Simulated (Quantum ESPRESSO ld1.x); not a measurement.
Cf XVI, configuration [Hg] 5f3. Calculated with ld1.x of Quantum ESPRESSO 7.5: scalar-relativistic Kohn-Sham, revPBE, spin-unpolarised, spherical densities, point nucleus.

Radial electron density D(r) = 4 pi r^2 rho(r):

```
   r/bohr * D(r) (the largest magnitude, 193, reaches the edge; | marks zero)
0.0005121 |   *
0.0006885 |     *
0.0009257 |       *
 0.001245 |           *
 0.001673 |               *
  0.00225 |                     *
 0.003025 |                           *
 0.004067 |                                 *
 0.005467 |                                      *
 0.007351 |                                        *
 0.009883 |                                       *
  0.01318 |                                    *
  0.01772 |                                   *
  0.02383 |                                          *
  0.03203 |                                                    *
  0.04307 |                                                      *
   0.0579 |                                              *
  0.07785 |                                             *
   0.1047 |                                                     *
   0.1407 |                                             *
   0.1892 |                                 *
   0.2544 |                                       *
    0.342 |                              *
   0.4598 |               *
   0.6182 |            *
   0.8311 |        *
    1.117 |  *
    1.502 |*
     2.02 *
    2.716 *
```

D(r) has 4 maxima, at r = 0.00747, 0.0385, 0.109, 0.265 bohr, and minima at 0.0156, 0.0680, 0.189 bohr, inside which lie 1.82, 10.73, 30.11 electrons.

The run behind this took 0.89 s (wall time) on one thread of Intel Xeon at 2.6 GHz. The host was shared, so the time is rough.
